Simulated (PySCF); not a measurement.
From one molecule to another.

First species: Cu(py)H, C5H6CuN (singlet state).
SMILES: `[H][Cu]<-[n]1ccccc1`

Second species: C4H11NSi2.
Numbering: `[CH2:1]=[CH:2]/[CH:3]=[CH:4]\[N:5]([SiH3:6])[SiH3:7]` (hydrogens: H8, H9 on C1; H10 on C2; H11 on C3; H12 on C4; H13, H14, H15 on Si6; H16, H17, H18 on Si7)

Levels: CAM-B3LYP/def2-SVPD for HOMO energy, LUMO energy, HOMO–LUMO gap and static isotropic polarisability; TDDFT CAM-B3LYP/def2-SVPD for lowest singlet excitation; TDA CAM-B3LYP/def2-SVPD for lowest triplet excitation (Tamm–Dancoff). Geometries: PBE0-D3(BJ)/def2-SVP. All species are isolated and taken at one optimised geometry, non-relativistic unless stated; the electronic structure was computed with PySCF and density fitting.

Dipoles, sizes and rotational constants follow the conformer. The torsions of the flexible species, by atom-mapped SMILES:
- `[CH2:1]=[CH:2]/[CH:3]=[CH:4]\[N:5]([SiH3:6])[SiH3:7]`: C1–C2–C3–C4 175°, C3–C4–N5–Si6 144°

Values for the first species:

| Property | Result |
| --- | --- |
| HOMO energy | -6.87 eV |
| LUMO energy | -0.92 eV |
| HOMO–LUMO gap | 5.95 eV |
| Lowest singlet excitation | 3.31 eV |
| Lowest triplet excitation (Tamm–Dancoff) | 3.23 eV |
| Static isotropic polarisability | 94.2 au |

**Question.** Estimate the same properties for the second species, and the change in each.

**Answer.** 
```json
{"property": "HOMO energy", "first": "-6.87 eV", "second": "-7.28 eV", "second less first": "-0.41 eV"}
{"property": "LUMO energy", "first": "-0.92 eV", "second": "0.16 eV", "second less first": "+1.08 eV"}
{"property": "HOMO–LUMO gap", "first": "5.95 eV", "second": "7.44 eV", "second less first": "+1.49 eV"}
{"property": "lowest singlet excitation", "first": "3.31 eV", "second": "4.90 eV", "second less first": "+1.59 eV"}
{"property": "lowest triplet excitation (Tamm–Dancoff)", "first": "3.23 eV", "second": "2.90 eV", "second less first": "-0.33 eV"}
{"property": "static isotropic polarisability", "first": "94.2 au", "second": "119.1 au", "second less first": "+24.9 au"}
```

On the first: The polarisability is 13.96 Å³ as a volume (1 au = 0.148185 Å³), or 1.31 au for each of the 72 electrons. The vertical singlet–triplet gap S1 − T1 is 0.08 eV (TDDFT singlet less Tamm–Dancoff triplet; S1: HOMO→LUMO, weight 0.93; T1: HOMO→LUMO, weight 0.90).

On the second: The polarisability is 17.65 Å³ as a volume (1 au = 0.148185 Å³), or 1.70 au for each of the 70 electrons. The vertical singlet–triplet gap S1 − T1 is 2.00 eV (TDDFT singlet less Tamm–Dancoff triplet; S1: HOMO→LUMO, weight 0.95; T1: HOMO→LUMO, weight 0.88).

Time and hardware: of two timed runs behind this (TDDFT CAM-B3LYP/def2-SVPD; inputs of 13 to 18 atoms), the shorter took 77 s of wall time and the longer 98 s, on one thread of Arm Neoverse V1 (where recorded). Some hosts were shared, so the times are rough.
